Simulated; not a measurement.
Ga(CO)H3 (CH₃GaO). Total charge 0; singlet. Geometry relaxed at PBE0-D4/def2-TZVP.

Cartesian coordinates in Å:
```
Ga -0.393 0.734 0.210
C 0.610 -1.163 -0.346
O 1.137 -2.116 -0.604
H -1.012 0.164 1.540
H -1.286 0.822 -1.081
H 0.945 1.559 0.280
```

Task: Estimate the harmonic wavenumbers at RKS PBE0-D4/def2-TZVP (unscaled). Is this a minimum?

Result: 146, 147, 197, 500, 501, 703, 741, 741, 1942, 1946, 1957, 2267 cm⁻¹. Yes, no mode is imaginary beyond noise. Zero-point energy 70.5 kJ/mol. Hardware: 4 threads of Arm Neoverse V1 on a shared host. Wall time 30 s.
